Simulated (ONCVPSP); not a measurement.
**How hard is this Be (Z = 4) ONCV potential?**

| Item | Value |
| --- | --- |
| Element | beryllium |
| Generator | ONCVPSP 4.0.1 |
| Type | optimised norm-conserving Vanderbilt (ONCV) |
| Functional | LDA (Perdew-Wang 92) |
| Relativity | scalar-relativistic |
| Frozen core | none |
| Valence charge | 4 |
| Reference configuration | 1s2 2s2 |
| Partial waves | 1s+2s: rc 0.80 bohr, ncon 4, nbas 9, qcut 17.4 1/bohr, 3 projectors, debl 2.1 Ha; p scattering state at 0.27 Ha: rc 0.80 bohr, ncon 5, nbas 8, qcut 11.2 1/bohr, 2 projectors, debl 3.4 Ha |
| Local potential | polynomial inside 0.65 bohr (lpopt 5, dvloc0 2 Ha) |
| Core correction | none |

Q: For each optimised wave give the share of its norm inside rc, the residual kinetic energy above qcut (Ha) and the cutoffs (Ha) for errors of 10, 1, 0.1 and 0.01 mHa per electron.

A:

```
         wave  norm inside rc  residual KE  10 mHa  1 mHa  0.1 mHa  0.01 mHa
           1s           0.915      1.2e-07    75.5   97.0    114.4     129.4
           2s           0.022      3.3e-08    45.7   73.6     97.4     116.9
s projector 3           0.040      1.3e-07    55.9   83.4    107.0     125.7
p projector 1           0.082      5.0e-05    16.1   35.6     56.4     142.9
p projector 2           0.074      1.3e-04    23.9   44.8     65.1     124.4
```

The occupied waves need 97 Ha and 114 Ha for 1 and 0.1 mHa.

Time and hardware: the ONCVPSP run behind this took 2.7 s of wall time on one thread (processor not recorded).
